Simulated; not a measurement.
`[CH3][SnH2][F]` + `OC1=NB1` → `[OH][SnH2][F]` + `CC1=NB1`  (redistribution)

Program: an electronic-structure code. Geometries: PBE0-D4/def2-TZVP. ΔE: electronic, gas phase. CCSD(T)/CBS is the MP2 limit (def2-TZVPP, def2-QZVPP) plus CCSD(T) − MP2 in def2-TZVPP, frozen cores. DFT in def2-TZVPP. HSE06 is defined as in plane-wave codes. def2 core potentials past Kr. For Sn outer-core shells are correlated without core-valence functions, which leaves a few kJ/mol of doubt a bond. Each species was taken in one conformer, which may not be the lowest.

`[CH3][SnH2][F]`:

```xyz
8

C    -0.581    0.934   -0.385
Sn    0.383   -0.853    0.241
F     1.829   -0.244    1.368
H    -0.962    1.464    0.487
H     0.137    1.566   -0.906
H    -1.409    0.703   -1.056
H     1.157   -1.720   -1.008
H    -0.555   -1.850    1.259
```

`OC1=NB1`:

```xyz
6

O     0.123    0.315    1.562
C     0.027    0.122    0.273
N    -0.109   -0.952   -0.449
B    -0.047    0.282   -1.161
H     0.077   -0.548    2.005
H    -0.071    0.781   -2.230
```

`[OH][SnH2][F]`:

Cartesian coordinates in Å:
```
O -0.452 -1.346 0.530
Sn 0.300 0.245 -0.306
F -1.173 1.466 -0.489
H -0.830 -1.190 1.399
H 1.386 1.048 0.727
H 0.770 -0.223 -1.862
```

`CC1=NB1`:

Cartesian coordinates in Å:
```
C 0.818 0.345 0.775
C -0.158 -0.139 -0.211
N -0.144 -1.150 -1.039
B -1.311 -0.331 -1.060
H 0.364 0.342 1.769
H 1.720 -0.270 0.779
H 1.078 1.384 0.556
H -2.366 -0.180 -1.568
```

(1) Is it downhill or uphill in electronic energy at CCSD(T)/CBS, and by how much? (An estimate is asked.)

(2) What do these levels give: r2SCANh-D4, B2PLYP, revPBE, HSE06, CAM-B3LYP, MP2/CBS(def2)? (An estimate is asked.)

Largest T1 diagnostic among the species: 0.014.

Answers

(1) The calculation gave: Downhill: ΔE = -41.3 kJ/mol.

(2) The program gave: r2SCANh-D4 -33.0, B2PLYP -38.7, revPBE -28.9, HSE06 -28.4, CAM-B3LYP -37.4, MP2/CBS(def2) -44.0 kJ/mol.

In def2-TZVPP, CCSD(T) changes the Hartree–Fock value by +9.3 kJ/mol (the triples alone add +1.4 kJ/mol) and MP2 changes it by +6.6 kJ/mol. Leaving LDA and LC-ωPBE aside and taking each functional with its dispersion term where it has one, the values, not all of them listed here, spread over 12.7 kJ/mol, from B97M-V to PBE-D4. LDA lies +9.9 kJ/mol from PBE without D4.

Wall times of runs on species here (6 to 8 atoms): LC-wPBE/def2-TZVPP single point (2 runs), 1.2 to 1.7 s each; PBE0-D4/def2-TZVPP single point (4 runs), 1.2 to 2.5 s each; r2SCANh-D4/def2-TZVPP single point (4 runs), 2.2 to 3.8 s each; MP2/def2-QZVPP single point (4 runs), 6.5 to 14 s each; PBE0-D4/def2-TZVP relaxation (4 runs), 9 to 16 s each; PBE0-D4/def2-TZVP vibrational analysis (4 runs), 36 to 89 s each. They ran on 2 threads of various AMD EPYC and Arm Neoverse processors (where recorded). Some hosts were shared, so the times are rough. The program was a development build.
